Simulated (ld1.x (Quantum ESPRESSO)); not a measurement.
scandium (Sc) TM: all-electron and pseudo phase curves

- Element: Sc
- Generator: ld1.x (Quantum ESPRESSO) 7.5
- Type: norm-conserving Troullier–Martins (Kleinman–Bylander form)
- Functional: PBE
- Relativity: scalar-relativistic
- Frozen core: [Ne] 3s2
- Valence charge: 9
- Reference configuration: 3p6 3d1 4s2 4p0
- Partial waves: 4s (bound): rc 3.00 bohr; 3d (bound): rc 2.30 bohr; 4f channel at 0.3 Ry: rc 3.56 bohr; 3p (bound): rc 1.30 bohr
- Local potential: the p channel
- Core correction: none

The phase is arctan(r·u′/u) with u = r·R(r), unwrapped; energies in Ry, scanned from -4 to 5 Ry. A pole is an energy at which the radial function vanishes at the test radius. The pseudo phase is shifted by a multiple of π to meet the all-electron one at the reference energy, and phase errors are pseudo minus all-electron; the curves can meet again beyond the range given. Levels narrower than the energy grid can be missing from the lists of poles. Where the grid stepped over a known ghost or core level, its pole and its step of π were put in at the level’s energy. n/a: not evaluated, since a narrow level or a reset projector energy made the automatic matching unsafe.

```
channel  radius (bohr)  reference energy (Ry)  poles, all-electron      poles, pseudo  unbroken range about the reference energy with phases within 0.05 rad  phase error 1 Ry above the reference energy (rad)
      s           3.85                  -0.31           0.35, 3.93  -3.24, 0.34, 3.25                                                            -3.2 to 1.3                                             -0.007
      p           3.85                  -2.47           0.90, 4.53         0.89, 4.48                                                                    n/a                                                n/a
      d           3.85                  -0.24          -0.16, 1.89        -0.16, 1.97                                                              below 0.6                                             +0.075
      f           3.85                   0.30                 2.11         1.55, 2.20                                                              below 1.5                                             +0.001
```

Note: ghost state, extra bound levels that the all-electron valence spectrum of the same l lacks: s at -44.1 eV. A true bound ghost makes a file unfit for plane-wave use.

Phases in the s channel:

| E (Ry) | all-electron | pseudo |
| --- | --- | --- |
| -4.00 | 1.435 | 4.574 |
| -3.52 | 1.422 | 4.562 |
| -3.04 | 1.408 | 1.408 |
| -2.56 | 1.389 | 1.389 |
| -2.08 | 1.362 | 1.362 |
| -1.60 | 1.318 | 1.318 |
| -1.12 | 1.226 | 1.225 |
| -0.64 | 0.866 | 0.865 |
| -0.16 | -1.153 | -1.153 |
| 0.32 | -1.559 | -1.562 |
| 0.80 | -1.697 | -1.707 |
| 1.28 | -1.861 | -1.911 |
| 1.76 | -2.484 | -3.187 |
| 2.24 | -4.219 | -4.442 |
| 2.72 | -4.534 | -4.624 |
| 3.20 | -4.634 | -4.705 |
| 3.68 | -4.690 | -4.771 |
| 4.16 | -4.732 | -4.863 |
| 4.64 | -4.771 | -5.173 |

Run time: the calculation behind this took 4 s (wall time) on one thread (processor not recorded).
